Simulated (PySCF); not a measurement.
PySCF input file for C6H19NSi2, SMILES C[Si](C)(C)N[Si](C)(C)C, r2SCAN/def2-SVP. Geometry optimised at B3LYP-D3(BJ)/def2-SVP. The values are those of a single conformer.

```python
import numpy as np
from pyscf import gto, scf, dft, lo
from pyscf.data import radii
from pyscf.prop.polarizability import rks as pol

mol = gto.M(
    atom='''
    C    -1.71553859   -2.09659657   -0.49173247
    Si    0.00859977   -1.59222796    0.08693685
    C     0.61039765   -2.81393834    1.38991875
    C     1.16966357   -1.59684440   -1.39938859
    N    -0.00000004    0.00000001    0.81621200
    Si   -0.00859978    1.59222796    0.08693685
    C    -1.16966342    1.59684440   -1.39938870
    C     1.71553864    2.09659657   -0.49173230
    C    -0.61039778    2.81393833    1.38991869
    H    -2.42781504   -2.09199041    0.34975204
    H    -2.09474818   -1.39534727   -1.25247131
    H    -1.71596135   -3.10743205   -0.93312212
    H     1.62760545   -2.56257405    1.73189568
    H    -0.05361929   -2.81679994    2.27077647
    H     0.63094264   -3.84059558    0.98894287
    H     1.19460126   -2.59076961   -1.87584123
    H     2.19640170   -1.33480344   -1.09755558
    H     0.84935583   -0.87252125   -2.16573440
    H    -0.00000009   -0.00000001    1.83342709
    H    -1.19460107    2.59076962   -1.87584135
    H    -2.19640159    1.33480344   -1.09755579
    H    -0.84935561    0.87252125   -2.16573448
    H     1.71596144    3.10743205   -0.93312195
    H     2.42781501    2.09199041    0.34975227
    H     2.09474830    1.39534727   -1.25247110
    H    -0.63094274    3.84059557    0.98894281
    H     0.05361907    2.81679993    2.27077648
    H    -1.62760562    2.56257404    1.73189552
    ''',
    basis='def2-SVP',
    charge=0,
    spin=0,
    symmetry=True,
    max_memory=1600,
    verbose=4,
)
mf = dft.RKS(mol, xc='r2scan').density_fit(auxbasis='def2-universal-jkfit')
mf.grids.level = 4
mf.conv_tol = 1e-10
mf.max_cycle = 100
mf.kernel()
mf.analyze()

# [left out here: the lines that compute and print the populations, bond orders and multipoles]
```

Log of the run:

```
PySCF version 2.14.0

[INPUT] verbose = 4
[INPUT] num. atoms = 28
[INPUT] num. electrons = 90
[INPUT] charge = 0
[INPUT] spin (= nelec alpha-beta = 2S) = 0
[INPUT] symmetry True subgroup None
[INPUT] Mole.unit = angstrom
[INPUT] Symbol           X                Y                Z      unit          X                Y                Z       unit  Magmom
[INPUT]  1 C     -1.715538590000  -2.096596570000  -0.491732470000 AA   -3.241898091223  -3.961993311003  -0.929239694856 Bohr   0.0
[INPUT]  2 Si     0.008599770000  -1.592227960000   0.086936850000 AA    0.016251210034  -3.008874772275   0.164286836632 Bohr   0.0
[INPUT]  3 C      0.610397650000  -2.813938340000   1.389918750000 AA    1.153484385578  -5.317572794013   2.626565772898 Bohr   0.0
[INPUT]  4 C      1.169663570000  -1.596844400000  -1.399388590000 AA    2.210343805181  -3.017598579545  -2.644461176941 Bohr   0.0
[INPUT]  5 N     -0.000000040000   0.000000010000   0.816212000000 AA   -0.000000075589   0.000000018897   1.542417139583 Bohr   0.0
[INPUT]  6 Si    -0.008599780000   1.592227960000   0.086936850000 AA   -0.016251228932   3.008874772275   0.164286836632 Bohr   0.0
[INPUT]  7 C     -1.169663420000   1.596844400000  -1.399388700000 AA   -2.210343521722   3.017598579545  -2.644461384811 Bohr   0.0
[INPUT]  8 C      1.715538640000   2.096596570000  -0.491732300000 AA    3.241898185709   3.961993311003  -0.929239373602 Bohr   0.0
[INPUT]  9 C     -0.610397780000   2.813938330000   1.389918690000 AA   -1.153484631243   5.317572775116   2.626565659514 Bohr   0.0
[INPUT] 10 H     -2.427815040000  -2.091990410000   0.349752040000 AA   -4.587905506700  -3.953288930117   0.660935567108 Bohr   0.0
[INPUT] 11 H     -2.094748180000  -1.395347270000  -1.252471310000 AA   -3.958500360131  -2.636824188960  -2.366827754775 Bohr   0.0
[INPUT] 12 H     -1.715961350000  -3.107432050000  -0.933122120000 AA   -3.242696991839  -5.872195525196  -1.763345247574 Bohr   0.0
[INPUT] 13 H      1.627605450000  -2.562574050000   1.731895680000 AA    3.075728539349  -4.842563128417   3.272808511517 Bohr   0.0
[INPUT] 14 H     -0.053619290000  -2.816799940000   2.270776470000 AA   -0.101325773094  -5.322980434291   4.291145618407 Bohr   0.0
[INPUT] 15 H      0.630942640000  -3.840595580000   0.988942870000 AA    1.192308789910  -7.257673801415   1.868831177141 Bohr   0.0
[INPUT] 16 H      1.194601260000  -2.590769610000  -1.875841230000 AA    2.257469209460  -4.895845014746  -3.544826177867 Bohr   0.0
[INPUT] 17 H      2.196401700000  -1.334803440000  -1.097555580000 AA    4.150597672529  -2.522412931727  -2.074079452688 Bohr   0.0
[INPUT] 18 H      0.849355830000  -0.872521250000  -2.165734400000 AA    1.605049901003  -1.648826200363  -4.092644874549 Bohr   0.0
[INPUT] 19 H     -0.000000090000  -0.000000010000   1.833427090000 AA   -0.000000170075  -0.000000018897   3.464675069458 Bohr   0.0
[INPUT] 20 H     -1.194601070000   2.590769620000  -1.875841350000 AA   -2.257468850412   4.895845033643  -3.544826404634 Bohr   0.0
[INPUT] 21 H     -2.196401590000   1.334803440000  -1.097555790000 AA   -4.150597464659   2.522412931727  -2.074079849531 Bohr   0.0
[INPUT] 22 H     -0.849355610000   0.872521250000  -2.165734480000 AA   -1.605049485263   1.648826200363  -4.092645025727 Bohr   0.0
[INPUT] 23 H      1.715961440000   3.107432050000  -0.933121950000 AA    3.242697161914   5.872195525196  -1.763344926320 Bohr   0.0
[INPUT] 24 H      2.427815010000   2.091990410000   0.349752270000 AA    4.587905450008   3.953288930117   0.660936001745 Bohr   0.0
[INPUT] 25 H      2.094748300000   1.395347270000  -1.252471100000 AA    3.958500586898   2.636824188960  -2.366827357933 Bohr   0.0
[INPUT] 26 H     -0.630942740000   3.840595570000   0.988942810000 AA   -1.192308978883   7.257673782518   1.868831063758 Bohr   0.0
[INPUT] 27 H      0.053619070000   2.816799930000   2.270776480000 AA    0.101325357354   5.322980415394   4.291145637304 Bohr   0.0
[INPUT] 28 H     -1.627605620000   2.562574040000   1.731895520000 AA   -3.075728860603   4.842563109520   3.272808209161 Bohr   0.0

nuclear repulsion = 675.917469575124
point group symmetry = C2
symmetry origin: [ 2.51963482e-09 -4.19939066e-10 -4.93432455e-18]
symmetry axis x: [1.00000000e+00 2.26445288e-10 5.56649678e-09]
symmetry axis y: [ 2.26445287e-10 -1.00000000e+00  4.84500086e-11]
symmetry axis z: [-5.56649678e-09  4.84500233e-11  1.00000000e+00]
num. orbitals of irrep A = 116
num. orbitals of irrep B = 113
number of shells = 115
number of NR pGTOs = 373
number of NR cGTOs = 229
basis = def2-SVP
ecp = {}


[settings echo left out]
init E= -873.10900029055
HOMO (B) = -0.322378379535155  LUMO (A) = -0.0222450392219988  gap/eV = 8.16704
cycle= 1 E= -873.091336889056  delta_E= 0.0177  |g|= 0.912  |ddm|= 5.05
HOMO (B) = -0.084859600197972  LUMO (A) = 0.0813126409621252  gap/eV = 4.52178
cycle= 2 E= -872.918336200895  delta_E= 0.173  |g|= 1.21  |ddm|= 2.39
[...]
pop of  8 C 2s            1.07425
pop of  8 C 3s            0.00257
pop of  8 C 2px           1.12731
pop of  8 C 2py           1.17195
pop of  8 C 2pz           1.17738
pop of  8 C 3px           0.00211
pop of  8 C 3py           0.00159
pop of  8 C 3pz           0.00205
pop of  8 C 3dxy          0.00024
pop of  8 C 3dyz          0.00060
pop of  8 C 3dz^2         0.00032
pop of  8 C 3dxz          0.00078
pop of  8 C 3dx2-y2       0.00086
pop of  9 H 1s            0.88425
pop of  9 H 2s            0.00675
pop of  9 H 2px           0.00058
pop of  9 H 2py           0.00009
pop of  9 H 2pz           0.00057
pop of  10 H 1s           0.88332
pop of  10 H 2s           0.00618
pop of  10 H 2px          0.00035
pop of  10 H 2py          0.00043
pop of  10 H 2pz          0.00052
pop of  11 H 1s           0.88559
pop of  11 H 2s           0.00624
pop of  11 H 2px          0.00025
pop of  11 H 2py          0.00082
pop of  11 H 2pz          0.00024
pop of  12 H 1s           0.88219
pop of  12 H 2s           0.00692
pop of  12 H 2px          0.00083
pop of  12 H 2py          0.00019
pop of  12 H 2pz          0.00024
pop of  13 H 1s           0.88536
pop of  13 H 2s           0.00650
pop of  13 H 2px          0.00040
pop of  13 H 2py          0.00018
pop of  13 H 2pz          0.00072
pop of  14 H 1s           0.88088
pop of  14 H 2s           0.00647
pop of  14 H 2px          0.00011
pop of  14 H 2py          0.00090
pop of  14 H 2pz          0.00027
pop of  15 H 1s           0.88190
pop of  15 H 2s           0.00639
pop of  15 H 2px          0.00015
pop of  15 H 2py          0.00077
pop of  15 H 2pz          0.00037
pop of  16 H 1s           0.88161
pop of  16 H 2s           0.00664
pop of  16 H 2px          0.00089
pop of  16 H 2py          0.00014
pop of  16 H 2pz          0.00023
pop of  17 H 1s           0.88615
pop of  17 H 2s           0.00587
pop of  17 H 2px          0.00022
pop of  17 H 2py          0.00044
pop of  17 H 2pz          0.00070
pop of  18 H 1s           0.77063
pop of  18 H 2s           0.00870
pop of  18 H 2px          0.00169
pop of  18 H 2py          0.00030
pop of  18 H 2pz          0.00117
pop of  19 H 1s           0.88190
pop of  19 H 2s           0.00639
pop of  19 H 2px          0.00015
pop of  19 H 2py          0.00077
pop of  19 H 2pz          0.00037
pop of  20 H 1s           0.88161
pop of  20 H 2s           0.00664
pop of  20 H 2px          0.00089
pop of  20 H 2py          0.00014
pop of  20 H 2pz          0.00023
pop of  21 H 1s           0.88615
pop of  21 H 2s           0.00587
pop of  21 H 2px          0.00022
pop of  21 H 2py          0.00044
pop of  21 H 2pz          0.00070
pop of  22 H 1s           0.88559
pop of  22 H 2s           0.00624
pop of  22 H 2px          0.00025
pop of  22 H 2py          0.00082
pop of  22 H 2pz          0.00024
pop of  23 H 1s           0.88425
pop of  23 H 2s           0.00675
pop of  23 H 2px          0.00058
pop of  23 H 2py          0.00009
pop of  23 H 2pz          0.00057
pop of  24 H 1s           0.88332
pop of  24 H 2s           0.00618
pop of  24 H 2px          0.00035
pop of  24 H 2py          0.00043
pop of  24 H 2pz          0.00052
pop of  25 H 1s           0.88088
pop of  25 H 2s           0.00647
pop of  25 H 2px          0.00011
pop of  25 H 2py          0.00090
pop of  25 H 2pz          0.00027
pop of  26 H 1s           0.88536
pop of  26 H 2s           0.00650
pop of  26 H 2px          0.00040
pop of  26 H 2py          0.00018
pop of  26 H 2pz          0.00072
pop of  27 H 1s           0.88219
pop of  27 H 2s           0.00692
pop of  27 H 2px          0.00083
pop of  27 H 2py          0.00019
pop of  27 H 2pz          0.00024
 [note: PySCF takes these on meta-Lowdin orbitals]
 ** Mulliken atomic charges  **
charge of    0C =     -0.57052
charge of    1Si =      1.00832
charge of    2C =     -0.56187
charge of    3C =     -0.56636
charge of    4N =     -0.79498
charge of    5Si =      1.00832
charge of    6C =     -0.56636
charge of    7C =     -0.57052
charge of    8C =     -0.56187
charge of    9H =      0.10777
charge of   10H =      0.10919
charge of   11H =      0.10684
charge of   12H =      0.10963
charge of   13H =      0.10684
charge of   14H =      0.11137
charge of   15H =      0.11042
charge of   16H =      0.11049
charge of   17H =      0.10661
charge of   18H =      0.21751
charge of   19H =      0.11042
charge of   20H =      0.11049
charge of   21H =      0.10661
charge of   22H =      0.10684
charge of   23H =      0.10777
charge of   24H =      0.10919
charge of   25H =      0.11137
charge of   26H =      0.10684
charge of   27H =      0.10963
Dipole moment(X, Y, Z, Debye): -0.00000,  0.00000,  0.53033
Mulliken charges [-0.3059  0.6229 -0.3219 -0.3247 -0.5833  0.6229 -0.3247 -0.3059 -0.3219
  0.0577  0.0562  0.0557  0.0639  0.0591  0.0624  0.06    0.0667  0.0613
  0.1564  0.06    0.0667  0.0613  0.0557  0.0577  0.0562  0.0624  0.0591
  0.0639] spin [0. 0. 0. 0. 0. 0. 0. 0. 0. 0. 0. 0. 0. 0. 0. 0. 0. 0. 0. 0. 0. 0. 0. 0.
 0. 0. 0. 0.]
lowdin charges [-0.2738  0.6398 -0.2717 -0.2722 -0.368   0.6398 -0.2722 -0.2738 -0.2717
  0.0356  0.0351  0.0348  0.0369  0.0355  0.0385  0.0382  0.0373  0.0333
  0.0734  0.0382  0.0373  0.0333  0.0348  0.0356  0.0351  0.0385  0.0355
  0.0369] spin [0. 0. 0. 0. 0. 0. 0. 0. 0. 0. 0. 0. 0. 0. 0. 0. 0. 0. 0. 0. 0. 0. 0. 0.
 0. 0. 0. 0.]
meta_lowdin charges [-0.5705  1.0083 -0.5619 -0.5664 -0.795   1.0083 -0.5664 -0.5705 -0.5619
  0.1078  0.1092  0.1068  0.1096  0.1068  0.1114  0.1104  0.1105  0.1066
  0.2175  0.1104  0.1105  0.1066  0.1068  0.1078  0.1092  0.1114  0.1068
  0.1096] spin [0. 0. 0. 0. 0. 0. 0. 0. 0. 0. 0. 0. 0. 0. 0. 0. 0. 0. 0. 0. 0. 0. 0. 0.
 0. 0. 0. 0.]
IAO charges [-0.7252  1.1976 -0.7153 -0.7184 -0.9231  1.1976 -0.7184 -0.7252 -0.7153
  0.1435  0.1433  0.142   0.1456  0.1422  0.1469  0.1461  0.1457  0.1397
  0.2556  0.1461  0.1457  0.1397  0.142   0.1435  0.1433  0.1469  0.1422
  0.1456] spin [0. 0. 0. 0. 0. 0. 0. 0. 0. 0. 0. 0. 0. 0. 0. 0. 0. 0. 0. 0. 0. 0. 0. 0.
 0. 0. 0. 0.]
bond order C1-Si2: Mayer 0.991, Wiberg (Lowdin) 0.983
bond order Si2-C3: Mayer 1.001, Wiberg (Lowdin) 0.989
bond order Si2-C4: Mayer 0.998, Wiberg (Lowdin) 0.983
bond order Si2-N5: Mayer 1.063, Wiberg (Lowdin) 1.119
bond order N5-Si6: Mayer 1.063, Wiberg (Lowdin) 1.119
bond order Si6-C7: Mayer 0.998, Wiberg (Lowdin) 0.983
bond order Si6-C8: Mayer 0.991, Wiberg (Lowdin) 0.983
bond order Si6-C9: Mayer 1.001, Wiberg (Lowdin) 0.989
bond order C1-H10: Mayer 0.956, Wiberg (Lowdin) 0.967
bond order C1-H11: Mayer 0.951, Wiberg (Lowdin) 0.966
bond order C1-H12: Mayer 0.951, Wiberg (Lowdin) 0.968
bond order C3-H13: Mayer 0.959, Wiberg (Lowdin) 0.969
bond order C3-H14: Mayer 0.957, Wiberg (Lowdin) 0.968
bond order C3-H15: Mayer 0.955, Wiberg (Lowdin) 0.967
bond order C4-H16: Mayer 0.949, Wiberg (Lowdin) 0.965
bond order C4-H17: Mayer 0.955, Wiberg (Lowdin) 0.967
bond order C4-H18: Mayer 0.952, Wiberg (Lowdin) 0.965
bond order N5-H19: Mayer 0.917, Wiberg (Lowdin) 1.022
bond order C7-H20: Mayer 0.949, Wiberg (Lowdin) 0.965
bond order C7-H21: Mayer 0.955, Wiberg (Lowdin) 0.967
bond order C7-H22: Mayer 0.952, Wiberg (Lowdin) 0.965
bond order C8-H23: Mayer 0.951, Wiberg (Lowdin) 0.968
bond order C8-H24: Mayer 0.956, Wiberg (Lowdin) 0.967
bond order C8-H25: Mayer 0.951, Wiberg (Lowdin) 0.966
bond order C9-H26: Mayer 0.955, Wiberg (Lowdin) 0.967
bond order C9-H27: Mayer 0.957, Wiberg (Lowdin) 0.968
bond order C9-H28: Mayer 0.959, Wiberg (Lowdin) 0.969
dipole / D [-0.      0.      0.5303] traceless quadrupole (Buckingham) / D A [[-2.9986 -0.7669  0.    ]
 [-0.7669  0.8255 -0.    ]
 [ 0.     -0.      2.1731]]
ESP charges [-0.7219  1.1926 -0.7468 -0.7658 -1.198   1.1926 -0.7658 -0.7219 -0.7468
  0.1536  0.1584  0.1436  0.1646  0.1602  0.1562  0.158   0.1715  0.1689
  0.4119  0.158   0.1715  0.1689  0.1436  0.1536  0.1584  0.1562  0.1602
  0.1646]
Isotropic polarizability 117.284252664
Polarizability anisotropy 18.5220284243
```

Self-consistency was reached.
